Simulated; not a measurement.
Values are calculated unless marked as measured or tabulated.
All-electron atom: Tm II in [Xe] 4f13 6s1 (the NIST ground configuration). Level of theory: Dirac Kohn-Sham, XLYP, spin-unpolarised, spherical densities, point nucleus; open shells fill j = l - 1/2 first (a radial shooting solver on a logarithmic mesh with Libxc functionals).

Radial electron density D(r) = 4 pi r^2 rho(r):

```
   r/bohr * D(r) (the largest magnitude, 124, reaches the edge; | marks zero)
0.0009833 | *
 0.001154 |  *
 0.001343 |   *
 0.001564 |    *
 0.001821 |     *
 0.002119 |       *
 0.002487 |         *
 0.002896 |           *
 0.003371 |              *
 0.003924 |                 *
 0.004568 |                     *
 0.005318 |                        *
 0.006241 |                            *
 0.007266 |                                *
 0.008459 |                                    *
 0.009847 |                                       *
  0.01146 |                                         *
  0.01345 |                                          *
  0.01566 |                                         *
  0.01823 |                                        *
  0.02123 |                                      *
  0.02471 |                                     *
    0.029 |                                     *
  0.03376 |                                       *
   0.0393 |                                           *
  0.04575 |                                                *
  0.05326 |                                                    *
   0.0625 |                                                      *
  0.07276 |                                                    *
  0.08471 |                                               *
  0.09861 |                                          *
   0.1148 |                                         *
   0.1336 |                                            *
   0.1568 |                                                *
   0.1826 |                                                *
   0.2126 |                                          *
   0.2474 |                                 *
   0.2881 |                         *
    0.338 |                      *
   0.3935 |                         *
   0.4581 |                           *
   0.5334 |                         *
   0.6209 |                    *
   0.7286 |              *
   0.8483 |         *
   0.9875 |       *
     1.15 |     *
    1.338 |    *
    1.571 |  *
    1.828 | *
    2.129 |*
    2.478 |*
    2.885 *
    3.358 *
    3.941 *
    4.588 *
    5.341 *
    6.218 *
    7.239 *
    8.495 *
    9.889 *
```

D(r) has 4 maxima, at r = 0.0138, 0.0615, 0.171, 0.466 bohr, and minima at 0.0268, 0.112, 0.330 bohr, inside which lie 2.02, 11.16, 29.67 electrons.

Time and hardware: the run behind this needed 0.19 s (wall time) on one thread (processor not recorded).
